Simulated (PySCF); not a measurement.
## Diatomics of Br with the halogens

CCSD(T) with double-zeta basis sets in PySCF, for the lowest determinant that a PBE0 search found; no spin–orbit coupling. De refers to high-spin ground-configuration atoms.

```
 M                   basis  reference, frozen orbitals  state (unpaired electrons)  Re (Å)  ωe (cm⁻¹)  De (eV)
 F                def2-SVP                     RHF, 10      singlet (closed shell)   1.801        629     2.09
Cl  cc-pVDZ-PP/cc-pV(D+d)Z                      RHF, 9      singlet (closed shell)   2.189        409     1.78
 I                def2-SVP                     RHF, 13      singlet (closed shell)   2.534        252     1.65
At                def2-SVP                     RHF, 13      singlet (closed shell)   2.639        223     1.59
```

Question: By what factor does the harmonic wavenumber vary along the series?

Answer: At CCSD(T) it runs from 223 cm⁻¹ (AtBr) to 629 cm⁻¹ (BrF), a factor of 2.82.

The rows differ in basis set, which adds steps of its own.

Down a group the atoms grow and get heavier, so bonds lengthen and wavenumbers fall; this series shows no clear exception.

Correlated steps freeze the inner cores (9 to 13 orbitals); shallow outer-core shells are correlated. Correlated levels converge slowly with the basis: in double zeta they bind strong bonds too weakly, by up to about 1 eV, and carry superposition errors of some tenths. Spin–orbit coupling is left out, which matters for elements this heavy, above all for dissociation energies. Where the molecule has an RHF reference, its open-shell atoms are computed with UHF.
